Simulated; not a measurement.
Reactions of CH₅FOSeSi (`C[Se][SiH](O)F`).

Program: an electronic-structure code. Geometries: PBE0-D4/def2-TZVP. ΔE: electronic, gas phase. CCSD(T)/CBS is the MP2 limit (def2-TZVPP, def2-QZVPP) plus CCSD(T) − MP2 in def2-TZVPP, frozen cores. This one scheme is used for every species. DFT in def2-TZVPP. B3LYP here is the variant with VWN-RPA as its local correlation; programs differ in this. Elements past krypton have def2 core potentials. For Cd, Ge, Se, Te outer-core shells are correlated without core-valence functions, which leaves a few kJ/mol of doubt a bond. Scalar relativity is left out up to krypton. One conformer a species, not always the lowest.

```tsv
reaction	CCSD(T)/CBS(def2) (kcal/mol)
`C[Se][SiH](O)F` + `C=C1N[SiH2]1` → `C=C1[SiH2]N1C` + `O[SiH](F)[SeH]`	?
`C[Se][SiH](O)F` + H₂Te → `O[SiH](F)[TeH]` + `C[SeH]`	2.3
`C[Se][SiH](O)F` + `ClBCl` → `C[Se]B(Cl)Cl` + `O[SiH2]F`	-1.2
`C[Se][SiH](O)F` + `BO` → `BO[SiH](O)F` + `C[SeH]`	-9.8
`C[Se][SiH](O)F` + `C[Se][SiH3]` → `C[Se][SiH2][Se]C` + `O[SiH2]F`	-0.4
`C[Se][SiH](O)F` + CH₃OH → `CO[SiH](O)F` + `C[SeH]`	?
`C[Se][SiH](O)F` + `[F][GeH3]` → `C[Se][GeH2][F]` + `O[SiH2]F`	?
`C[Se][SiH](O)F` + `[OH][GeH3]` → `[OH][GeH2][SiH](O)F` + `C[SeH]`	16.7
`C[Se][SiH](O)F` + `[OH][Cd][OH]` → `C[O][Cd][OH]` + `O[SiH](F)[SeH]`	14.7
`C[Se][SiH](O)F` + CH₃OH → `C[Se]CO` + `O[SiH2]F`	21.9
```

**Question.** Fill in the missing values. (Best estimate.)

**Answer.** Computed: `C[Se][SiH](O)F` + `C=C1N[SiH2]1` → `C=C1[SiH2]N1C` + `O[SiH](F)[SeH]`: +2.4 kcal/mol; `C[Se][SiH](O)F` + CH₃OH → `CO[SiH](O)F` + `C[SeH]`: -12.9 kcal/mol; `C[Se][SiH](O)F` + `[F][GeH3]` → `C[Se][GeH2][F]` + `O[SiH2]F`: +0.2 kcal/mol.

Largest T1 diagnostic: 0.017, for `C[O][Cd][OH]`.

Wall-clock times of runs on species here (3 to 13 atoms): PBE0-D4/def2-TZVPP single point (23 runs), 0.25 to 7 s each on 2 to 4 threads, plus one NVIDIA H100 GPU for one of the runs; CCSD(T)/def2-TZVPP single point (23 runs), 0.75 s to 4.5 min each on 2 to 4 threads, plus one NVIDIA H100 GPU for one of the runs. They ran on various AMD EPYC, Arm Neoverse and Intel Xeon processors (where recorded). Some hosts and some GPUs were shared, and the program was a development build.
